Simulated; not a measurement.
Seven cases of atomisation energy with Al to Br (electronic energies, kcal/mol); geometries: B3LYP-D3(BJ)/def2-TZVP. The cases were drawn at random from those of this class that have a high level and all functionals, leaving out states under which another spin lies or may lie. Left out are anions, K, Ca, elements past Kr, ionisation of Li, Na and Mg, pi-pi* triplets of linear molecules and other triplets made from a closed-shell parent. Runs that doubt their state, and full CI more than 15 mEh from coupled cluster, are set aside; a case stays where another high level and all functionals remain. AFQMC serves as high level only in triple zeta or larger, with a steady walk, a bar under 0.8 kcal/mol and agreement with other high levels or trials where they ran; where none ran, an unstable determinant or (outside 3d species) a high T1 diagnostic also bars it, so strongly correlated cases are thinned. No case was kept or dropped by the size of a functional's miss. High levels with a bar over 0.5 kcal/mol are left out too, and the seventh case lies inside the range of the six. Affinities count positive where energy is released, gaps as the second state minus the first. r2SCAN is by the program in def2-TZVPD. High levels: P = CCSD(T)/CBS(cc-pV(T+d)Z,cc-pV(Q+d)Z) + [CCSDT(Q) - CCSD(T)]/cc-pV(D+d)Z + core + X2C; Q = CCSD(T)/CBS(cc-pVQZ,cc-pV5Z) + [CCSDT(Q) - CCSD(T)]/cc-pVTZ + [CCSDTQ - CCSDT(Q)]/cc-pVDZ; R = CCSD(T)/CBS(cc-pVTZ,cc-pVQZ) + [CCSDT(Q) - CCSD(T)]/cc-pVDZ. UHF or UKS for unpaired electrons; spin-orbit terms are left out. Cores are frozen in correlated methods (noble-gas shells, and filled d and f shells in the p block). Rows without X2C or -DK are non-relativistic. CBS(X,Y): correlation extrapolated as X^-3, Hartree-Fock from the larger set (Q,5: extrapolated as (X+1)exp(-9√X)). A bracket is a step between two methods taken in the basis named. Functionals run without relativity, which enters their misses. '+ core + X2C': CCSD(T) terms for core correlation (cc-pwCVTZ, 1s frozen past Ne) and scalar relativity (cc-pVTZ-DK). For partners of very few electrons the exact lower level stands in for a higher one. The UHF reference of CH3GeO (O=[CH][GeH2], doublet) is spin-contaminated (<S^2> up to 0.07 over the pure value in the sets run).

| case | r2SCAN | level | high level |
|---|---|---|---|
| BP2H4 (SMILES [PH]BP, doublet) | 473.4 | P | 466.2 |
| AlSiOH5 (SMILES [O]([AlH2])[SiH3]) | 598.4 | P | 603.5 |
| SiN2H5 (SMILES N[SiH]N, doublet) | 615.7 | P | 619.6 |
| CH4GeO (SMILES [OH][Ge][CH3]) | 585.5 | R | 586.9 |
| CH3GeO (SMILES O=[CH][GeH2], doublet) | 469.8 | R | 462.9 |
| H4GeO (SMILES [OH][GeH3]) | 416.3 | Q | 419.9 |
| GaNH5F (SMILES N.[F][GaH2]) | 569.6 | R | withheld |

### Question
Fit a straight line from r2SCAN to the high level over the first six rows by least squares, predict the seventh, and compare with the calculation.

### Answer
Means: r2SCAN 526.52, high level 526.50. Sxx = 34785.8, Sxy = 35959.8, slope 1.0337, intercept -17.76 kcal/mol; residual standard deviation 5.4 kcal/mol. Seventh row: 1.0337·(569.6) -17.76 = 571.0 kcal/mol. The calculation gave 576.4 kcal/mol: the line differs from it by -5.4, r2SCAN itself by -6.8.
